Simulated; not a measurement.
C2H3CuF3N⁻ (relaxed from a model of [CuF3(NCMe)]-, whose bonding it doesn't keep) was relaxed with PBE-D4 (def2-SVPD) in these states: charge -1 doublet, neutral triplet. The geometries follow in no particular order.

A:

| atom | x (Å) | y (Å) | z (Å) |
| --- | --- | --- | --- |
| Cu1 | 1.102 | 1.241 | -1.864 |
| F2 | 1.619 | -0.096 | -0.776 |
| F3 | 1.922 | 1.822 | -3.319 |
| F4 | -0.409 | 1.892 | -1.164 |
| N5 | -1.973 | -2.467 | 0.729 |
| C6 | -1.283 | -1.550 | 0.988 |
| C7 | -0.433 | -0.430 | 1.303 |
| H8 | 0.036 | -0.553 | 2.299 |
| H9 | -0.990 | 0.524 | 1.251 |
| H10 | 0.409 | -0.382 | 0.553 |

B:

```csv
atom,x (Å),y (Å),z (Å)
Cu1,-0.1697,-2.0288,0.8300
F2,-1.2373,-0.8345,1.7644
F3,-0.1526,-3.6865,1.6438
F4,0.9029,-2.0145,-0.6827
N5,-0.4741,3.0416,-1.8816
C6,-0.1573,2.1591,-1.1788
C7,0.2373,1.0660,-0.3064
H8,1.1070,1.3662,0.3096
H9,0.5260,0.1602,-0.8828
H10,-0.5824,0.7713,0.3844
```

Question: Judge from the bond lengths which geometry belongs to which state (an estimate).

Answer: A is the neutral triplet (Cu1–F3 1.768 Å, Cu1–F4 1.788 Å, Cu1–F2 1.799 Å); B is the charge -1 doublet (Cu1–F3 1.847 Å, Cu1–F4 1.854 Å, Cu1–F2 1.855 Å).

Cost: of two timed runs behind this (PBE-D4/def2-SVPD relaxation; inputs of 10 atoms), the shorter took 1.9 min of wall time and the longer 2.1 min, on 4 threads of Arm Neoverse V2. Launch command: `dft run in.yaml --threads 4 --pin off --events-out ev --progress --plain --max-ram 4787MiB`. The hosts were shared with other jobs. The program was a development build.
